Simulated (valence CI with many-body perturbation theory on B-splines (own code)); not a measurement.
**Lr LXXIII: calculated level list**

Method: configuration interaction combined with many-body perturbation theory (CI+MBPT): three valence electrons over a frozen Dirac-Fock core [Ar] 3d10, radial functions for each j: 11 s, 11 p, 10 d, 8 f, 5 g, 2 h, with the one-electron correlation potential Σ1 (screened to all orders), the two-electron term Σ2, the three-electron term Σ3, Breit, model QED; selected single and double excitations, second order for the rest, scaled by the run's own slope (own B-spline code, finite nucleus).

No measured spectrum was set against this ion. As an estimate, large intervals hold to a few tenths of a per cent, small ones and those within an open d or f shell to about a per cent.

Levels 181 to 189 of 189, with energies above the lowest level, (4s^2 4p1/2) J=1/2. "Leading %" is the weight of the configuration and term that name the level; weights of strongly mixed levels are sums over their largest components and can fall short, so below about 35 % the name and the second component can differ from the true leading terms, or belong to a minority configuration. In the jj column 3d3/2^4 stands for four electrons in 3d with j = 3/2. Lifetimes count E1, E2, E3, M1 and M2 decay at the calculated energies, and are blank where another channel may lead or the interval is too uncertain; long ones can be off by a factor of two.

| No. | Configuration | Term | J | E (eV) | Leading % | Lifetime | Second component | Leading jj |
| --- | --- | --- | --- | --- | --- | --- | --- | --- |
| 181 | 4s.4d.4f | 2P° | 1/2 | 2447.8 | 82 | 426 fs | 10 % 4s.4d.4f 4D° | 4s 4d5/2 4f7/2 (97 %) |
| 182 | 4p.4d.4f | 2D | 3/2 | 2449.2 | 40 | 386 fs | 27 % 4p.4d.4f 4F | 4p1/2 4d3/2 4f5/2 (98 %) |
| 183 | 4s.4d.4f | 2P° | 3/2 | 2449.9 | 72 | 389 fs | 12 % 4s.4d.4f 4P° | 4s 4d5/2 4f7/2 (98 %) |
| 184 | 4p.4d.4f | 2G | 7/2 | 2463.4 | 39 | 64.2 fs | 37 % 4p.4d.4f 4H | 4p1/2 4d3/2 4f5/2 (98 %) |
| 185 | 4p.4d.4f | 2P | 1/2 | 2465.4 | 42 | 567 fs | 24 % 4p.4d.4f 4D | 4p1/2 4d3/2 4f5/2 (98 %) |
| 186 | 4p.4d.4f | 2F | 5/2 | 2475.3 | 39 | 66.2 fs | 15 % 4p.4d.4f 4G | 4p1/2 4d3/2 4f5/2 (88 %) |
| 187 | 4p.4d.4f | 2D | 3/2 | 2476.0 | 42 | 60.0 fs | 26 % 4p.4d.4f 4F | 4p1/2 4d3/2 4f5/2 (99 %) |
| 188 | 4p.4d.4f | 2H | 9/2 | 2477.0 | 27 | 1.54 ps | 24 % 4p.4d.4f 4H | 4p1/2 4d3/2 4f7/2 (99 %) |
| 189 | 4p.4d.4f | 4G | 7/2 | 2478.3 | 25 | 932 fs | 20 % 4p.4d.4f 4F | 4p1/2 4d3/2 4f7/2 (97 %) |

Timing: the calculation behind this took 72 s of wall time on one thread of Intel Xeon 6975P-C (Granite Rapids). The host was shared with other jobs, which can slow a run.
